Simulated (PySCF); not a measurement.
The numbers are results of PySCF 2.14.0 with PBE-D3(BJ)/def2-TZVP // PBE-D3(BJ)/def2-SVP, not measurements. Isolated molecules, 0 K electronic values unless said otherwise. Excitations are Tamm–Dancoff values on a coarser integration grid. The basis has no diffuse functions, so Rydberg states are missing or too high.

Reference species (SMILES): `c1cccc2c1=CS(=O)(C=2)=O` (neutral, multiplicity 1).

- HOMO–LUMO gap = 1.45 eV
- S1 excitation (TDA) = 2.32 eV
- S1–T1 gap (TDA) = 1.28 eV

Changed species: `c1cccc2c1=CC(C=2)(C)C` (E = C(C)(C); the reference has E = S(=O)(=O)).

Task: Predict the effect on the HOMO–LUMO gap, S1 excitation (TDA) and S1–T1 gap (TDA).

Result: the HOMO–LUMO gap increases by 0.37 eV, to 1.82 eV; the S1 excitation (TDA) rises by 0.60 eV, to 2.92 eV; the S1–T1 gap (TDA) increases by 0.28 eV, to 1.56 eV.
